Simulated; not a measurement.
Results of a calculation; reference values are marked as such.
Species: neutral mendelevium. Configuration: [Rn] 5f13 7s1.5 6f0.5 (fractional occupations, a model configuration).

Code: a radial shooting solver on a logarithmic mesh with Libxc functionals. Model: Dirac Kohn-Sham, PBEsol, spin-unpolarised, spherical densities, finite nucleus; open shells fill j = l - 1/2 first; Fermi nuclear charge, rms radius 5.89 fm (estimated from 0.836 A^(1/3) + 0.57 fm).

Energy parts (hartree):
total: -35802.7640
kinetic: 46405.7126
electron-nucleus: -94819.7631
Hartree: 13174.8367
exchange-correlation: -563.5502

Orbitals (lengths in bohr, moments of r in powers of bohr; r(90%) holds 90 % of the orbital's charge):
orbital  occ.  eigenvalue (hartree)  r(90%)      <r^2>
1s1/2       2             -5355.171  0.0221  0.0001991
2s1/2       2             -1037.591  0.0777   0.002883
2p1/2       2             -1005.601  0.0666   0.001935
2p3/2       4             -779.4045  0.0819   0.003089
3s1/2       2             -269.4389   0.189    0.01875
3p1/2       2             -254.3931   0.181    0.01663
3p3/2       4             -201.0192   0.209    0.02265
3d3/2       4             -177.3010   0.186    0.01678
3d5/2       6             -167.1230   0.194    0.01835
4s1/2       2             -72.18291   0.394    0.08534
4p1/2       2             -65.12532   0.394    0.08397
4p3/2       4             -50.56832   0.448     0.1095
4d3/2       4             -39.42144   0.449     0.1063
4d5/2       6             -36.85173   0.464     0.1140
4f5/2       6             -22.15664   0.456     0.1025
4f7/2       8             -21.43845   0.463     0.1060
5s1/2       2             -16.67337   0.785     0.3468
5p1/2       2             -13.72882   0.813     0.3683
5p3/2       4              -9.91860   0.930     0.4814
5d3/2       4              -5.60870    1.04     0.5796
5d5/2       6              -5.04763    1.08     0.6263
5f5/2       6              -0.33854    1.72      1.424
5f7/2       7              -0.25989    1.82      1.577
6s1/2       2              -2.35746    1.76      1.701
6p1/2       2              -1.48108    1.99      2.134
6p3/2       4              -0.90983    2.45      3.172
6f5/2     0.5              -0.01019    35.8      780.5
7s1/2     1.5              -0.23036    5.29      14.66

The highest occupied level is 6f5/2 at -0.277 eV. The electron density at the nucleus is 1.326e+07 e/bohr^3. The density falls to 0.001 e/bohr^3 at r = 4.67 bohr.

Empty levels of this run are not shown, since the potential may be unsettled where no density lies.

The calculation behind this needed 0.43 s of wall time on one thread (processor not recorded).
